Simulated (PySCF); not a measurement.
CCl3NOSi, singlet, geometry from GFN2-xTB; PBE0/6-31G, ddCOSMO(tetrahydrofuran) in PySCF.

Input for PySCF:
```python
from pyscf import gto, scf, dft, solvent

mol = gto.M(
    atom='''
O     3.63553697    0.30304883    0.15574511
C     2.50615727    0.12164792    0.04554688
N     1.35115317   -0.12333501   -0.10927878
Si   -0.36127482   -0.04794239   -0.02810625
Cl   -0.90020481   -0.20720256    1.89625697
Cl   -1.01000779   -1.59416068   -1.11296304
Cl   -0.94399117    1.70608444   -0.80451766
''',
    basis='6-31g',
    verbose=4,
)

mf = dft.RKS(mol)
mf.xc = 'pbe0'
mf = mf.ddCOSMO()
mf.with_solvent.eps = 7.4257
mf.kernel()
mf.analyze()
```

The log (banner, timings and long lists left out):

```
PySCF version 2.14.0

[INPUT] verbose = 4
[INPUT] num. atoms = 7
[INPUT] num. electrons = 86
[INPUT] charge = 0
[INPUT] spin (= nelec alpha-beta = 2S) = 0
[INPUT] symmetry False subgroup None
[INPUT] Mole.unit = angstrom
[INPUT] Symbol           X                Y                Z      unit          X                Y                Z       unit  Magmom
[...]
nuclear repulsion = 588.448034833583
number of shells = 43
number of NR pGTOs = 250
number of NR cGTOs = 79
basis = 6-31g
ecp = {}

******** <class 'pyscf.solvent._attach_solvent.ddCOSMORKS'> ********
method = ddCOSMORKS
initial guess = minao
damping factor = 0
level_shift factor = 0
DIIS = <class 'pyscf.scf.diis.CDIIS'>
diis_start_cycle = 1
diis_space = 8
diis_damp = 0
SCF conv_tol = 1e-09
SCF conv_tol_grad = None
SCF max_cycles = 50
direct_scf = True
direct_scf_tol = 1e-13
XC library pyscf.dft.libxc version 7.1.2
    S. Lehtola, C. Steigemann, M. J. T. Oliveira, and M. A. L. Marques,  SoftwareX 7, 1–5 (2018)
XC functionals = pbe0
    C. Adamo and V. Barone,  J. Chem. Phys. 110, 6158 (1999)
    M. Ernzerhof and G. E. Scuseria,  J. Chem. Phys. 110, 5029 (1999)
radial grids:
    Treutler-Ahlrichs [JCP 102, 346 (1995); DOI:10.1063/1.469408] (M4) radial grids

becke partition: Becke, JCP 88, 2547 (1988); DOI:10.1063/1.454033
pruning grids: <function nwchem_prune>
grids dens level: 3
symmetrized grids: False
atomic radii adjust function: <function treutler_atomic_radii_adjust>
small_rho_cutoff = 0
******** <class 'pyscf.solvent.ddcosmo.ddCOSMO'> ********
lebedev_order = 17 (110 grids per sphere)
lmax = 6
eta = 0.1
eps = 7.4257
frozen = False
equilibrium_solvation = False
radial grids:
    Treutler-Ahlrichs [JCP 102, 346 (1995); DOI:10.1063/1.469408] (M4) radial grids

becke partition: Becke, JCP 88, 2547 (1988); DOI:10.1063/1.454033
pruning grids: <function nwchem_prune>
grids dens level: 3
symmetrized grids: False
atomic radii adjust function: <function treutler_atomic_radii_adjust>
Set gradient conv threshold to 3.16228e-05
Initial guess from minao.
tot grids = 117928
tot grids = 117922
ddCOSMO E_diel = -0.000175563952303575
Solvent Energy = -0.000175563952303575
init E= -1838.80106858158
[...]
ddCOSMO E_diel = -0.0200027530714927
Solvent Energy = -0.0200027530714927
cycle= 1 E= -1837.16061506712  delta_E= 1.64  |g|= 0.801  |ddm|= 3.37
[...]
ddCOSMO E_diel = -0.0131338220279883
Solvent Energy = -0.0131338220279883
cycle= 2 E= -1836.86420373932  delta_E= 0.296  |g|=  1.5  |ddm|=  2.4
[...]
ddCOSMO E_diel = -0.00724091580208629
Solvent Energy = -0.00724091580208629
cycle= 3 E= -1837.30708364114  delta_E= -0.443  |g|= 0.332  |ddm|=  1.4
[...]
ddCOSMO E_diel = -0.00513469238558778
Solvent Energy = -0.00513469238558778
cycle= 4 E= -1837.33109417268  delta_E= -0.024  |g|= 0.0601  |ddm|= 0.325
[...]
ddCOSMO E_diel = -0.00567372750434481
Solvent Energy = -0.00567372750434481
cycle= 5 E= -1837.33177924121  delta_E= -0.000685  |g|= 0.0254  |ddm|= 0.0916
[...]
ddCOSMO E_diel = -0.00550216991996893
Solvent Energy = -0.00550216991996893
cycle= 6 E= -1837.33195193729  delta_E= -0.000173  |g|= 0.00209  |ddm|= 0.0336
[...]
ddCOSMO E_diel = -0.00550911193172868
Solvent Energy = -0.00550911193172868
cycle= 7 E= -1837.33195288076  delta_E= -9.43e-07  |g|= 0.000595  |ddm|= 0.00295
[...]
ddCOSMO E_diel = -0.00551280627669181
Solvent Energy = -0.00551280627669181
cycle= 8 E= -1837.33195297839  delta_E= -9.76e-08  |g|= 7.97e-05  |ddm|= 0.000916
[...]
ddCOSMO E_diel = -0.00551349106332814
Solvent Energy = -0.00551349106332814
cycle= 9 E= -1837.33195298015  delta_E= -1.76e-09  |g|= 1.51e-05  |ddm|= 0.000133
[...]
ddCOSMO E_diel = -0.00551334668144439
Solvent Energy = -0.00551334668144439
cycle= 10 E= -1837.33195298021  delta_E= -6.14e-11  |g|= 2.75e-06  |ddm|= 2.65e-05
[...]
ddCOSMO E_diel = -0.00551333934775461
Solvent Energy = -0.00551333934775461
Extra cycle  E= -1837.33195298022  delta_E= -1.14e-11  |g|= 2.78e-06  |ddm|= 9.05e-06
converged SCF energy = -1837.33195298022
**** SCF Summaries ****
Total Energy =                       -1837.331952980220422
Nuclear Repulsion Energy =             588.448034833583051
One-electron Energy =                -3705.237764442435946
Two-electron Energy =                 1279.463289967980018
Two-electron Coulomb Energy =         1405.492819805506770
DFT Exchange-Correlation Energy =     -126.029529837526653
HOMO-LUMO gap [eV] =                     8.233153946275149
**** MO energy ****
[...]
 ** Mulliken pop on meta-lowdin orthogonal AOs  **
 ** Mulliken pop  **
 ** Mulliken atomic charges  **
charge of    0O =     -0.29654
charge of    1C =      0.46155
charge of    2N =     -0.47304
charge of    3Si =      0.92482
charge of    4Cl =     -0.20594
charge of    5Cl =     -0.20491
charge of    6Cl =     -0.20594
Dipole moment(X, Y, Z, Debye): -0.62484,  0.20706,  0.15793
```
